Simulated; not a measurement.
Cu IX, configuration [He] 2s2 2p5 3s2 3p6 3d4 (not the ground configuration).

All-electron calculation, scalar-relativistic Kohn-Sham, r2SCAN, spin-polarised, spherical densities, finite nucleus; open shells are filled with parallel spins first; meta-GGA in the generalised Kohn-Sham scheme; Fermi nuclear charge, rms radius 3.8823 fm. Program: a radial shooting solver on a logarithmic mesh with Libxc functionals.

Energy parts (Ry):
| part | energy |
|---|---|
| total | -3194.55063 |
| kinetic | 3244.14710 |
| electron-nucleus | -7371.20325 |
| Hartree | 1051.89469 |
| exchange-correlation | -119.38917 |

Orbitals (lengths in bohr, moments of r in powers of bohr; r(max) is where P^2 peaks):
orbital  occ.  eigenvalue (Ry)      <r>   r(max)
1s up       1        -673.4174  0.05213  0.03412
1s down     1        -672.9536  0.05209  0.03411
2s up       1        -97.26038   0.2321   0.1950
2s down     1        -96.12599   0.2319   0.1949
2p up       3        -86.84407   0.2031   0.1566
2p down     2        -85.66196   0.2030   0.1567
3s up       1        -22.84465   0.6507   0.5831
3s down     1        -22.15339   0.6576   0.5870
3p up       3        -19.49992   0.6567   0.5774
3p down     3        -18.77495   0.6660   0.5831
3d up       4        -14.11048   0.6408   0.5066
3d down     0        -13.29271   0.6572   0.5185

The highest occupied level is 3d up at -191.98 eV. The spin density at the nucleus is -3.507 e/bohr^3 (1s -9.753, 2s -0.211, 3s 6.457). Summed over all electrons, <r^2> = 6.367 bohr^2, which gives a Langevin (diamagnetic) susceptibility term of -5.04 x 10^-6 cm^3/mol. The density falls to 0.001 e/bohr^3 at r = 1.88 bohr. Spin moment in Bohr magnetons: 5. The electron density at the nucleus is 2.251e+04 e/bohr^3 (large components only).

Time and hardware: the run behind this took 0.11 s (wall time) on one thread (processor not recorded).
